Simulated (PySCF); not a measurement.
B(F)(Me)2(NH3) (C2H9BFN), SMILES FB(C)C.N (of its parts, which are bonded in the computed structure), neutral, multiplicity 1. Atoms are numbered in the order given.

```xyz
14

B      0.0984     0.1394     0.0000
F      1.4856    -0.1671     0.0000
C     -0.3966     0.8245     1.3770
H     -1.4992     0.9538     1.4456
H      0.0405     1.8421     1.4589
H     -0.0648     0.2693     2.2832
C     -0.3966     0.8245    -1.3770
H      0.0405     1.8421    -1.4589
H     -1.4992     0.9538    -1.4456
H     -0.0648     0.2693    -2.2832
N     -0.5665    -1.4201     0.0000
H     -1.5955    -1.4066     0.0000
H     -0.2477    -1.9351     0.8337
H     -0.2477    -1.9351    -0.8337
```

Geometry: PBE-D3(BJ)/def2-SVP. The structure was generated by enumeration; whether it is a known compound was not checked.

These are PBE-D3(BJ)/def2-SVP (PySCF) values and carry that method's errors.

No scaling factor is applied to the harmonic values.

**Question.** List the normal modes with their intensities. (Estimate from the structure and the level; the computed values follow.)

**Answer.** 
```json
[
 {"mode": "1", "ν (cm⁻¹)": "156", "IR (km/mol)": "0.2", "moving atoms (share of kinetic energy)": "H 99 %"},
 {"mode": "2", "ν (cm⁻¹)": "184", "IR (km/mol)": "0.1", "moving atoms (share of kinetic energy)": "H 97 %"},
 {"mode": "3", "ν (cm⁻¹)": "201", "IR (km/mol)": "0.8", "moving atoms (share of kinetic energy)": "H 96 %"},
 {"mode": "4", "ν (cm⁻¹)": "245", "IR (km/mol)": "3.6", "moving atoms (share of kinetic energy)": "H 38 %, C 32 %, F 17 %, N 12 %"},
 {"mode": "5", "ν (cm⁻¹)": "250", "IR (km/mol)": "10.0", "moving atoms (share of kinetic energy)": "H 39 %, C 23 %, N 21 %, F 15 %"},
 {"mode": "6", "ν (cm⁻¹)": "308", "IR (km/mol)": "6.7", "moving atoms (share of kinetic energy)": "H 44 %, F 22 %, C 18 %, B 12 %"},
 {"mode": "7", "ν (cm⁻¹)": "356", "IR (km/mol)": "5.8", "moving atoms (share of kinetic energy)": "N 33 %, H 31 %, F 22 %, C 8 %"},
 {"mode": "8", "ν (cm⁻¹)": "368", "IR (km/mol)": "0.1", "moving atoms (share of kinetic energy)": "H 32 %, C 29 %, F 28 %, B 10 %"},
 {"mode": "9", "ν (cm⁻¹)": "507", "IR (km/mol)": "15.7", "moving atoms (share of kinetic energy)": "B 31 %, H 29 %, N 28 %, C 10 %"},
 {"mode": "10", "ν (cm⁻¹)": "678", "IR (km/mol)": "3.8", "moving atoms (share of kinetic energy)": "C 45 %, H 41 %"},
 {"mode": "11", "ν (cm⁻¹)": "679", "IR (km/mol)": "3.6", "moving atoms (share of kinetic energy)": "H 82 %, C 9 %, N 9 %"},
 {"mode": "12", "ν (cm⁻¹)": "757", "IR (km/mol)": "1.3", "moving atoms (share of kinetic energy)": "H 65 %, C 30 %"},
 {"mode": "13", "ν (cm⁻¹)": "764", "IR (km/mol)": "17.2", "moving atoms (share of kinetic energy)": "H 51 %, F 23 %, N 16 %"},
 {"mode": "14", "ν (cm⁻¹)": "815", "IR (km/mol)": "0.7", "moving atoms (share of kinetic energy)": "H 70 %, C 21 %"},
 {"mode": "15", "ν (cm⁻¹)": "824", "IR (km/mol)": "10.0", "moving atoms (share of kinetic energy)": "H 57 %, C 24 %, F 14 %"},
 {"mode": "16", "ν (cm⁻¹)": "952", "IR (km/mol)": "119.0", "moving atoms (share of kinetic energy)": "H 39 %, B 39 %, C 21 %"},
 {"mode": "17", "ν (cm⁻¹)": "1108", "IR (km/mol)": "96.5", "moving atoms (share of kinetic energy)": "B 58 %, H 35 %"},
 {"mode": "18", "ν (cm⁻¹)": "1148", "IR (km/mol)": "141.0", "moving atoms (share of kinetic energy)": "B 62 %, H 21 %, F 9 %"},
 {"mode": "19", "ν (cm⁻¹)": "1215", "IR (km/mol)": "151.5", "moving atoms (share of kinetic energy)": "H 82 %, N 17 %"},
 {"mode": "20", "ν (cm⁻¹)": "1276", "IR (km/mol)": "44.2", "moving atoms (share of kinetic energy)": "H 70 %, C 24 %"},
 {"mode": "21", "ν (cm⁻¹)": "1276", "IR (km/mol)": "90.7", "moving atoms (share of kinetic energy)": "H 59 %, C 29 %, B 11 %"},
 {"mode": "22", "ν (cm⁻¹)": "1385", "IR (km/mol)": "0.7", "moving atoms (share of kinetic energy)": "H 96 %"},
 {"mode": "23", "ν (cm⁻¹)": "1399", "IR (km/mol)": "0.0", "moving atoms (share of kinetic energy)": "H 96 %"},
 {"mode": "24", "ν (cm⁻¹)": "1401", "IR (km/mol)": "0.4", "moving atoms (share of kinetic energy)": "H 96 %"},
 {"mode": "25", "ν (cm⁻¹)": "1411", "IR (km/mol)": "0.2", "moving atoms (share of kinetic energy)": "H 95 %"},
 {"mode": "26", "ν (cm⁻¹)": "1558", "IR (km/mol)": "15.4", "moving atoms (share of kinetic energy)": "H 95 %"},
 {"mode": "27", "ν (cm⁻¹)": "1567", "IR (km/mol)": "23.2", "moving atoms (share of kinetic energy)": "H 95 %"},
 {"mode": "28", "ν (cm⁻¹)": "2941", "IR (km/mol)": "37.9", "moving atoms (share of kinetic energy)": "H 97 %"},
 {"mode": "29", "ν (cm⁻¹)": "2945", "IR (km/mol)": "4.1", "moving atoms (share of kinetic energy)": "H 97 %"},
 {"mode": "30", "ν (cm⁻¹)": "3019", "IR (km/mol)": "22.5", "moving atoms (share of kinetic energy)": "H 91 %, C 9 %"},
 {"mode": "31", "ν (cm⁻¹)": "3021", "IR (km/mol)": "63.0", "moving atoms (share of kinetic energy)": "H 91 %, C 9 %"},
 {"mode": "32", "ν (cm⁻¹)": "3042", "IR (km/mol)": "3.1", "moving atoms (share of kinetic energy)": "H 91 %, C 9 %"},
 {"mode": "33", "ν (cm⁻¹)": "3046", "IR (km/mol)": "39.0", "moving atoms (share of kinetic energy)": "H 91 %, C 9 %"},
 {"mode": "34", "ν (cm⁻¹)": "3363", "IR (km/mol)": "2.2", "moving atoms (share of kinetic energy)": "H 98 %"},
 {"mode": "35", "ν (cm⁻¹)": "3484", "IR (km/mol)": "22.2", "moving atoms (share of kinetic energy)": "H 92 %, N 8 %"},
 {"mode": "36", "ν (cm⁻¹)": "3504", "IR (km/mol)": "27.8", "moving atoms (share of kinetic energy)": "H 92 %, N 8 %"}
]
```
